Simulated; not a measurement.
All-electron atom: No XXXV in [Xe] 4f14. Method: scalar-relativistic Kohn-Sham, r2SCAN, spin-polarised, spherical densities, finite nucleus; meta-GGA in the generalised Kohn-Sham scheme; Fermi nuclear charge, rms radius 5.9 fm (estimated from 0.836 A^(1/3) + 0.57 fm); computed with a radial shooting solver on a logarithmic mesh with Libxc functionals.

Unscreened Slater integrals over Kohn-Sham orbitals (hartree). They are taken over the spin-up orbitals.

F0(5p,5p): 1.5855
F2(5p,5p): 0.85234
F0(5p,5s): 1.6541
G1(5p,5s): 1.0832
F0(5p,4f): 1.9343
F2(5p,4f): 0.64184
G2(5p,4f): 0.18982
G4(5p,4f): 0.18058
F0(5p,4d): 1.9193
F2(5p,4d): 0.66477
G1(5p,4d): 0.18688
G3(5p,4d): 0.19173
F0(5s,5s): 1.7384
F0(5s,4f): 2.0804
G3(5s,4f): 0.24096
F0(5s,4d): 2.0626
G2(5s,4d): 0.25749
F0(4f,4f): 3.1583
F2(4f,4f): 1.6609
F4(4f,4f): 1.0806
F6(4f,4f): 0.78956
F0(4f,4d): 3.0428
F2(4f,4d): 1.5162
F4(4f,4d): 0.98409
G1(4f,4d): 1.6051
G3(4f,4d): 1.0889
G5(4f,4d): 0.79442
F0(4d,4d): 2.9851
F2(4d,4d): 1.5216
F4(4d,4d): 1.0309

The run behind this took 0.26 s (wall time) on one thread (processor not recorded).
